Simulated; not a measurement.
Results of a calculation; reference values are marked as such.
Q: Level of theory: scalar-relativistic Kohn-Sham, LDA (Slater exchange, Perdew-Wang correlation), spin-polarised, spherical densities, finite nucleus; Fermi nuclear charge, rms radius of each element as measured or else 0.836 A^(1/3) + 0.57 fm (a radial shooting solver on a logarithmic mesh with Libxc functionals). Response by self-consistent Sternheimer equations with the Hartree and adiabatic LDA kernel, the relativistic mass of each level held fixed and spin-orbit coupling left out. For heavy and open-shell atoms this level of theory can miss by tens of per cent. Estimate the static dipole polarisabilities of Xe6+ ([Kr] 4d10 5s2) and Ba8+ ([Kr] 4d10 5s2) and the C6 coefficients of the three pairs.

A: alpha = 4.502 and 2.995 bohr^3; C6 = 14.74 (Xe6+-Xe6+), 10.85 (Xe6+-Ba8+), 8.040 (Ba8+-Ba8+) hartree bohr^6.

Of two timed runs behind this, the shorter took 1.1 s of wall time and the longer 1.2 s, on one thread (processor not recorded).
